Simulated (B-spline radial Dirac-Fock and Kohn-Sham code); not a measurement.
K-shell conversion coefficients of Np against transition energy

Method: a Dirac-Hartree-Slater potential of the neutral atom with a Latter tail (no hole, which puts coefficients of high multipoles low close above an edge), finite nucleus with surface currents. Computed with a radial B-spline solver. Subshells within 1 keV of threshold and pair formation are left out.

```
energy (keV)        E1       E3       E4      E5       M1      M2
         128     0.218    0.108   0.0486  0.0207     9.64    41.1
         200    0.0787    0.317    0.681    1.49     2.71    9.40
         226    0.0597    0.286    0.668    1.58     1.93    6.31
         233    0.0558    0.277    0.655    1.57     1.77    5.71
         251    0.0473    0.252    0.612    1.50     1.44    4.49
         271    0.0399    0.226    0.558    1.38     1.16    3.51
         335    0.0253    0.159    0.396   0.978    0.647    1.80
         382    0.0193    0.125    0.308   0.744    0.452    1.20
         500    0.0113   0.0746    0.174   0.394    0.218   0.534
         556   0.00919   0.0607    0.138   0.303    0.164   0.391
         599   0.00799   0.0525    0.117   0.251    0.134   0.315
         720   0.00569   0.0366   0.0777   0.157   0.0820   0.187
         816   0.00455   0.0287   0.0588   0.114   0.0588   0.132
        1000   0.00319   0.0194   0.0376  0.0689   0.0343  0.0763
        1040   0.00298   0.0180   0.0346  0.0626   0.0309  0.0688
        1070   0.00284   0.0170   0.0325  0.0584   0.0287  0.0638
        1230   0.00224   0.0130   0.0241  0.0417   0.0198  0.0442
        2000   0.00100  0.00517  0.00872  0.0136  0.00539  0.0128
        2150  0.000892  0.00451  0.00752  0.0116  0.00443  0.0107
```

Q: How fast do they fall between 1230 and 2150 keV?

A: As powers of the energy: E1 E^-1.65, E3 E^-1.90, E4 E^-2.09, E5 E^-2.29, M1 E^-2.68, M2 E^-2.54.
